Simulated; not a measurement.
```yaml
crystal:
  periodic: [false, false, false]
  atoms:
    - {symbol: C, position_ang: [0.126774, -1.984375, 2.392557]}
    - {symbol: C, position_ang: [-0.063216, -1.275163, 1.432002]}
    - {symbol: Ga, position_ang: [-0.283584, -0.106484, -0.075202]}
    - {symbol: N, position_ang: [-1.853940, -0.309810, -0.952609]}
    - {symbol: Si, position_ang: [1.344340, 1.495844, -0.783786]}
    - {symbol: H, position_ang: [0.288648, -2.612877, 3.238635]}
    - {symbol: H, position_ang: [-2.123715, 0.225749, -1.759361]}
    - {symbol: H, position_ang: [-2.558781, -0.974980, -0.682197]}
    - {symbol: H, position_ang: [2.608663, 0.815454, -1.176760]}
    - {symbol: H, position_ang: [1.657468, 2.446112, 0.318108]}
    - {symbol: H, position_ang: [0.857363, 2.280530, -1.951378]}
basis:
  gaussian: {orbitals: def2-SVP, final_grid: {core_spheres: 5, valence_spheres: 4, degree: 11}}
hamiltonian: {xc: {name: RPBE}}
scf: {lower_state_search: full}
outputs: {forces: true}
output: {forces: true}
```

```sh
$ dft run in.yaml --threads 2 --pin off --events-out ev --progress --plain --max-ram 22528MiB --backend cpu
```

Shortened log:

```
Error: YAML parse error: error: line 19 column 1: unknown field `outputs`, expected one of crystal, accuracy, basis, kpoints, hamiltonian, magnetization, projection, total_charge, correlation, batch, efield, external_charges, scf, relax, neb, saddle, md, ramp, phonons, dielectric, real_time, elastic, magnetic_configurations, gw, evaluate, workflow, output, checkpoint, execution
17 | hamiltonian: {xc: {name: RPBE}}
18 | scf: {lower_state_search: full}
19 | outputs: {forces: true}
20 | output: {forces: true}
```

Task: Something in this input is off. What?

Result: The input holds a key that doesn't belong there. The program refused the input.
